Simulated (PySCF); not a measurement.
A PySCF script (with the pyscf-properties extension) for the NMR shieldings of `C1(F)=C[Se]C(F)=C1`, C₄H₂F₂Se, on a GFN2-xTB geometry:

```python
import basis_set_exchange as bse
import numpy as np
from pyscf import gto, dft
from pyscf.prop import nmr

atoms = """
F    -1.680207   -1.518578   -0.210545
C    -0.795786   -0.520091   -0.085324
C    -1.178448    0.778338    0.000229
Se    0.286073    1.905088    0.163901
C     1.315359    0.352583    0.091385
F     2.642153    0.428272    0.165589
C     0.596989   -0.787133   -0.036501
H    -2.188054    1.142553   -0.019896
H     1.015483   -1.775037   -0.094019
"""
names = dict.fromkeys(["F", "C", "Se", "H"], "pcSseg-1")
basis = {el: gto.basis.parse(bse.get_basis(n, elements=[el], fmt="nwchem")) for el, n in names.items()}
mol = gto.M(atom=atoms, basis=basis, charge=0, verbose=0)
mf = dft.RKS(mol, xc="PBE0")
mf.grids.level = 2
mf.grids.alignment = dft.numint.BLKSIZE   # the property module wants whole blocks of grid points
mf.conv_tol = 1e-9
mf.kernel()

calc = nmr.RKS(mf)   # GIAO
C = mf.mo_coeff
Co = C[:, mf.mo_occ > 0]
resp = mf.gen_response(singlet=True, hermi=2)
def vind(x):   # induced exchange potential for any number of trial vectors
    d = np.einsum("pi,xij,qj->xpq", C, 2 * x.reshape(-1, C.shape[1], Co.shape[1]), Co, optimize=True)
    return np.einsum("xpq,pi,qj->xij", resp(d - d.transpose(0, 2, 1)), C, Co, optimize=True).ravel()
mo1, _ = nmr.rhf.solve_mo1(calc, with_cphf=vind)
sigma = calc.kernel(mo1)
for i, s in enumerate(sigma):   # ppm
    print("%2d %-2s %9.2f" % (i, mol.atom_pure_symbol(i), np.trace(s) / 3))
```

Problem. What does it print?

Solution. 
```
 0 F     290.87
 1 C      24.48
 2 C      81.38
 3 Se   1331.25
 4 C      -0.64
 5 F     281.80
 6 C      79.81
 7 H      25.39
 8 H      25.19
```

These numbers come from an equivalent density-fitted implementation of the same equations, which agrees with the script to about 0.01 ppm for H and up to a few tenths of a ppm for heavy atoms, so last digits may differ.

Relativistic effects, spin–orbit coupling among them, are left out; they matter for Se and for the light atoms bonded to it.

Size and cost of the density-fitted run: 153 basis functions, 18 s wall time on 1 thread of an AMD EPYC 7B13, shared host; peak memory 0.75 GiB.
